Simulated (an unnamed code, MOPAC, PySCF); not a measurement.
Gas-phase reaction in SMILES: [N+](C)#[C-] → [C-]#[N+][CH2] + H atom (the C-H bond breaks)

Wanted: bond dissociation energy (enthalpy at 298 K), in kcal/mol. Conventions: frozen cores in correlated levels; spin-orbit terms left out; non-relativistic; dispersion terms only where a functional's name holds one; open shells spin-unrestricted. CBS(X,Y): correlation extrapolated as X^-3; Hartree-Fock from the larger set. [CCSD(T)-MP2]/basis is that difference in the basis named. First-principles rows: single points at B3LYP-D3(BJ) geometries (unnamed code), with unscaled harmonic terms from B3LYP/6-31G* at its own minima. Semi-empirical rows: MOPAC heats of formation at their own minima for 298 K.

```csv
species,coefficient,"E at BP86/def2-SVP (PySCF), Eh","E at wB97M-V/def2-TZVPD (unnamed code), Eh","H(298 K) - E, kcal/mol","heat of formation at AM1 (MOPAC), kcal/mol"
[C-]#[N+]C,-1,-132.61294,-132.71573,31.52,50.35
[C-]#[N+][CH2],+1,-131.95640,-132.05831,22.29,77.20
H atom,+1,-0.49913,-0.49411,1.48,52.10
```

Coupled cluster (unnamed code) is a level with limits of its own, used here on species with T1 under 0.025 (0.045 for open shells) and stable references: RI-MP2/CBS(aug-cc-pVTZ,aug-cc-pVQZ)+[CCSD(T)-MP2]/aug-cc-pVTZ. Value to compare with, RI-MP2/CBS(aug-cc-pVTZ,aug-cc-pVQZ)+[CCSD(T)-MP2]/aug-cc-pVTZ (unnamed code): 96.7 kcal/mol. 1 Eh = 627.5095 kcal/mol.

Question: Compute it at each level from the table, and compare with RI-MP2/CBS(aug-cc-pVTZ,aug-cc-pVQZ)+[CCSD(T)-MP2]/aug-cc-pVTZ (unnamed code).

Answer: 
- BP86/def2-SVP: the sum of coefficient times E is 0.15741 Eh, or 98.78 kcal/mol; the thermal terms add -7.75. Result: 91.0 kcal/mol. Its difference against RI-MP2/CBS(aug-cc-pVTZ,aug-cc-pVQZ)+[CCSD(T)-MP2]/aug-cc-pVTZ (unnamed code) is -5.7 kcal/mol.
- wB97M-V/def2-TZVPD: the sum of coefficient times E is 0.16331 Eh, or 102.48 kcal/mol; the thermal terms add -7.75. Result: 94.7 kcal/mol. Its difference against RI-MP2/CBS(aug-cc-pVTZ,aug-cc-pVQZ)+[CCSD(T)-MP2]/aug-cc-pVTZ (unnamed code) is -2.0 kcal/mol.
- AM1: the sum of coefficient times heat of formation is 78.95 kcal/mol; it needs no thermal term. Its difference against RI-MP2/CBS(aug-cc-pVTZ,aug-cc-pVQZ)+[CCSD(T)-MP2]/aug-cc-pVTZ (unnamed code) is -17.7 kcal/mol.
